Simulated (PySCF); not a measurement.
## Ionisation energy of Pa⁴⁹⁺ by level of theory

Pa⁴⁹⁺ [Kr] 4d6 (5D) → Pa⁵⁰⁺ [Kr] 4d5 (6S), as a difference of total energies. Computed with PySCF 2.14 in an even-tempered Gaussian basis (18 s from 6.4 bohr⁻², ratio 2.5; 14 p from 8.3 bohr⁻², ratio 2.5; 8 d from 8.3 bohr⁻², ratio 2.5; 4 f from 37 bohr⁻², ratio 2.7; 3 g from 56 bohr⁻², ratio 2.7), with the spin-free X2C one-electron Hamiltonian (Gaussian nucleus). Correlated levels: outer shells: [Ar] 3d10 frozen; virtual orbitals above 40 to 60 times the deepest correlated orbital energy dropped. The calculations carry no spin-orbit coupling.

| method | ionisation energy (eV) |
| --- | --- |
| UHF | 2778.9 |
| LDA | 2782.5 |
| PBE | 2782.7 |
| PBE0 | 2782.3 |
| r2SCAN | 2781.5 |
| MP2 (outer shells) | 2779.2 |
| SCS-MP2 (outer shells) | 2779.4 |

Spin-orbit coupling is strong in these open shells (close to jj coupling). The scalar numbers leave it out and a first-order estimate fails, so it can dominate the gap to the real levels.

Breit and QED terms and the two-electron picture change are absent.

For comparison: 2766 ± 4 eV (theoretical estimate listed by NIST; NIST Atomic Spectra Database, ionization energies).
